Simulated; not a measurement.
The gradient vanishes at this geometry of [disilylmethane]+.

```xyz
11

Si     1.0693     0.9885    -0.3719
C     -0.0936    -0.5714    -0.7894
Si    -0.9581    -0.5154     0.9606
H      2.4123     0.3800    -0.4891
H      0.6365     1.9523    -1.4068
H      0.7920     1.4765     1.0008
H      0.4714    -1.4897    -0.9463
H     -0.7877    -0.3733    -1.6055
H     -1.7530    -1.7030     0.4615
H     -1.7662     0.7022     1.1382
H     -0.0231    -0.8465     2.0483
```
Charge +1, spin multiplicity 2.

A frequency calculation with PBE0/def2-TZVP, unrestricted follows. What does it show?

First-order saddle, 109i cm⁻¹. Vibrational wavenumbers (cm⁻¹): 109i, 193, 246, 387, 450, 455, 535, 543, 652, 713, 786, 810 (the lowest ones). The lowest imaginary mode moves mainly H4, H5, H6, H9. Stepping along it and relaxing lowers the energy by 3.18 kJ/mol: the bonds are kept (that point against this one: sorted bond angles differing by up to 10°; H–Si–C–Si torsions 42/43/84/158° against 0/66/67/119/180°), and the point group is then C2 (minimum). At the final point <S²> = 0.76.
